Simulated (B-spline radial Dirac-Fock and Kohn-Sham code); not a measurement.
**Internal conversion coefficients of Am at 231 keV**

Z = 95 (americium), transition energy 231 keV. Level of theory: a Dirac-Hartree-Slater potential of the neutral atom with a Latter tail (no hole, which puts coefficients of high multipoles low close above an edge), finite nucleus with surface currents; a radial B-spline solver. Subshells that would emit electrons below 1 keV are left out.

```tsv
subshell	electron energy (keV)	E2	E3	E4	M1	M4
K	106.02	0.120	0.269	0.608	2.14	27.5
L1	207.19	0.0343	0.285	1.96	0.382	35.1
L2	208.05	0.195	2.55	20.2	0.0519	9.36
L3	212.49	0.0819	0.811	5.69	0.00178	50.2
M1	224.87	0.00937	0.0889	0.666	0.0920	11.0
M2	225.26	0.0532	0.736	6.16	0.0141	2.99
M3	226.30	0.0238	0.241	1.73	0.000494	17.0
M4	226.90	0.000363	0.00658	0.283	2.09e-05	0.429
M5	227.11	0.000167	0.00709	0.186	1.23e-05	0.515
total		0.550	5.40	40.8	2.72	166
```

Q: For a pure M1 transition, what fraction of decays emits a photon?

A: 1/(1 + α) = 0.269 with the total α = 2.72; the total includes the outer subshells that are not listed.

Values without a named source are computed, but for edge energies of neutral atoms, which are taken from tables.
